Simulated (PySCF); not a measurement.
Two species compared at the same levels of theory.

First species: C₅H₆FNSi.
SMILES with atom numbers: `[CH2:1]=[C:2](/[CH:3]=[CH:4]\[C:5]#[N:6])[SiH2:7][F:8]` (hydrogens: H9, H10 on C1; H11 on C3; H12 on C4; H13, H14 on Si7)

Second species: C5H6FNSi.
InChI=1S/C5H6FNSi/c1-2-3-8(4-6)5-7/h8H,4H2,1H3/t8-/m1/s1

Levels: B3LYP/def2-SVPD for dipole moment, HOMO energy, LUMO energy, HOMO–LUMO gap, static isotropic polarisability and electronic spatial extent ⟨r²⟩ about the centre of nuclear charge; TDDFT B3LYP/def2-SVPD for lowest singlet excitation; TDA B3LYP/def2-SVPD for lowest triplet excitation (Tamm–Dancoff); GFN2-xTB for rotational constant A and rotational constant C. Geometries: GFN2-xTB. Each species is one conformer at its optimised geometry, gas phase, non-relativistic unless stated. Electronic properties by PySCF.

The conformers computed, where there is a choice (atom-mapped SMILES and torsion angles):
- `[CH2:1]=[C:2](/[CH:3]=[CH:4]\[C:5]#[N:6])[SiH2:7][F:8]`: C1–C2–C3–C4 180°, C1–C2–Si7–F8 0°
- `[CH3:1][C:2]#[C:3][Si@@H:4]([C:5]#[N:6])[CH2:7][F:8]`: C3–Si4–C7–F8 68°

| property | column X | column Y |
| --- | --- | --- |
| dipole moment | 3.37 D | 4.32 D |
| HOMO energy | -8.02 eV | -7.47 eV |
| LUMO energy | -1.05 eV | -2.58 eV |
| HOMO–LUMO gap | 6.97 eV | 4.89 eV |
| lowest singlet excitation | 5.75 eV | 5.00 eV |
| lowest triplet excitation (Tamm–Dancoff) | 4.91 eV | 2.84 eV |
| static isotropic polarisability | 90.1 au | 92.7 au |
| electronic spatial extent ⟨r²⟩ about the centre of nuclear charge | 1575 bohr² | 1225 bohr² |
| rotational constant A | 1.656 GHz | 2.548 GHz |
| rotational constant C | 0.699 GHz | 0.880 GHz |

(1) Which column belongs to which species?

(2) How does each property change from the first species to the second?

## Answers

(1) Column X is the second species and column Y the first. The first has 14 atoms and 66 electrons, the second 14 and 66.

(2) dipole moment -0.95 D; HOMO energy -0.55 eV; LUMO energy +1.53 eV; HOMO–LUMO gap +2.08 eV; lowest singlet excitation +0.75 eV; lowest triplet excitation (Tamm–Dancoff) +2.07 eV; static isotropic polarisability -2.6 au; electronic spatial extent ⟨r²⟩ about the centre of nuclear charge +350 bohr²; rotational constant A -0.892 GHz; rotational constant C -0.181 GHz.

On the first: A dipole of 4.32 D is allowed in Cs, and pure rotational transitions are dipole-allowed. No computed singlet falls in the visible range (750 to 380 nm, 1.65 to 3.26 eV); S1 lies 1.74 eV above its blue end.

On the second: In wavenumbers S1 is 46400 cm⁻¹ (1 eV = 8065.54 cm⁻¹). The principal polarisabilities are 69.0, 84.8 and 116.4 au; their mean is the isotropic value. GFN2-xTB frequencies show an imaginary mode (27i cm⁻¹), so this geometry is no minimum at that level.

Timing: of two timed runs behind this (TDDFT B3LYP/def2-SVPD; inputs of 14 atoms), the shorter needed 62 s of wall time and the longer 77 s, on one thread of Arm Neoverse N1. The hosts were shared with other jobs, which can slow a run.
